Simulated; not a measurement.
All-electron atom: Fl in [Rn] 5f14 6d10 7s2 7p2 (a chosen configuration; the ground configuration is not known). Calculated with a radial shooting solver on a logarithmic mesh with Libxc functionals: scalar-relativistic Kohn-Sham, exchange-only LDA, spin-polarised, spherical densities, point nucleus; open shells are filled with parallel spins first (spin-orbit coupling, left out, can overturn this in heavy ions).

Radial electron density D(r) = 4 pi r^2 rho(r):

r (bohr)   D(r) (e/bohr)   spin D(r)
0.0005166          43.61   -0.000134
0.0007172          59.73   -0.000178
0.0009955          80.26   -0.000228
0.001382           105.0   -0.000276
0.001903           131.8   -0.000301
0.002642           158.4   -0.000259
0.003668           178.0  -0.0000675
0.005091           183.5    0.000411
0.007011           172.7     0.00134
0.009733           154.5     0.00295
0.01351            153.6     0.00510
0.01876            189.1     0.00669
0.02604            234.7     0.00516
0.03586            230.5   -0.000691
0.04978            191.8    -0.00450
0.0691             214.4     0.00360
0.09592            236.0     0.00729
0.1321             174.5    -0.00156
0.1834             180.7      0.0109
0.2546             158.2    0.000149
0.3534             81.45      0.0194
0.4866             80.15     0.00303
0.6756             54.08      0.0223
0.9378             29.09      0.0688
1.302              16.82     -0.0940
1.793              8.022       0.184
2.489              2.983       0.654
3.455             0.9898       0.631
4.796             0.3244       0.302
6.605            0.07518      0.0747
9.169           0.007536     0.00753
12.73          0.0002534    0.000253

D(r) has 5 maxima, at r = 0.00481, 0.0298, 0.0878, 0.207, 0.475 bohr, and minima at 0.0117, 0.0535, 0.150, 0.392 bohr, inside which lie 1.77, 10.44, 30.25, 62.88 electrons.

The calculation behind this needed 0.57 s of wall time on one thread (processor not recorded).
